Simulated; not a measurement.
All-electron atom: Ga4+ in [Ar] 3d9. Method: scalar-relativistic Kohn-Sham, PW91, spin-polarised, spherical densities, finite nucleus; open shells are filled with parallel spins first; Fermi nuclear charge, rms radius 3.9973 fm; computed with a radial shooting solver on a logarithmic mesh with Libxc functionals.

Local quantities along the radius. ELF = 1/(1 + alpha^2) is the electron localisation function; alpha = (tau - tau_W)/tau_unif compares the Pauli kinetic energy density with that of the uniform gas (summed over spins); s = |grad rho|/(2 (3 pi^2)^(1/3) rho^(4/3)) is the reduced gradient. tau is taken from the large components.

r (bohr)	ELF	alpha	s
0.002603	1.000	0.01838	0.4881
0.002935	1.000	0.01869	0.4789
0.003309	1.000	0.01910	0.4714
0.003701	1.000	0.01959	0.4660
0.004173	1.000	0.02024	0.4616
0.004705	1.000	0.02104	0.4588
0.005305	1.000	0.02203	0.4574
0.005934	0.999	0.02315	0.4574
0.00669	0.999	0.02461	0.4589
0.007543	0.999	0.02640	0.4619
0.008505	0.999	0.02862	0.4665
0.009513	0.999	0.03116	0.4723
0.01073	0.999	0.03455	0.4803
0.01209	0.998	0.03884	0.4902
0.01363	0.998	0.04435	0.5024
0.01525	0.997	0.05098	0.5159
0.0172	0.996	0.06028	0.5331
0.01939	0.995	0.07278	0.5532
0.02186	0.992	0.08994	0.5766
0.02465	0.987	0.1139	0.6034
0.02757	0.979	0.1456	0.6316
0.03108	0.964	0.1943	0.6646
0.03505	0.934	0.2665	0.6993
0.03951	0.877	0.3738	0.7325
0.0442	0.787	0.5195	0.7571
0.04983	0.647	0.7383	0.7676
0.05618	0.490	1.021	0.7490
0.06335	0.364	1.321	0.6892
0.07085	0.301	1.525	0.5958
0.07989	0.293	1.554	0.4753
0.09007	0.346	1.376	0.3693
0.1016	0.453	1.099	0.3063
0.1136	0.577	0.8568	0.2919
0.1281	0.693	0.6658	0.3149
0.1444	0.768	0.5498	0.3651
0.1628	0.800	0.4993	0.4333
0.1821	0.794	0.5095	0.5079
0.2053	0.736	0.5993	0.5925
0.2315	0.600	0.8158	0.6652
0.261	0.406	1.210	0.6880
0.2943	0.259	1.693	0.6104
0.3292	0.220	1.884	0.4496
0.3712	0.283	1.593	0.2833
0.4185	0.440	1.127	0.2144
0.4718	0.612	0.7965	0.2341
0.5278	0.716	0.6302	0.2943
0.595	0.767	0.5515	0.3787
0.6709	0.775	0.5383	0.4758
0.7564	0.751	0.5763	0.5870
0.8461	0.697	0.6596	0.7091
0.954	0.601	0.8151	0.8681
1.076	0.467	1.069	1.069
1.213	0.315	1.474	1.331
1.356	0.190	2.065	1.654
1.529	0.096	3.063	2.128
1.724	0.043	4.693	2.806
1.944	0.018	7.458	3.811
2.175	0.007	12.00	5.264
2.452	0.002	21.44	7.908
2.765	0.001	42.58	12.73

On this mesh the ELF has minima near r = 0.080, 0.33 bohr, which separate the shells, and maxima near 0.16 (0.80), 0.67 (0.78).

The run behind this took 0.4 s of wall time on one thread of Intel Xeon Platinum 8259CL. The host was shared with other jobs.
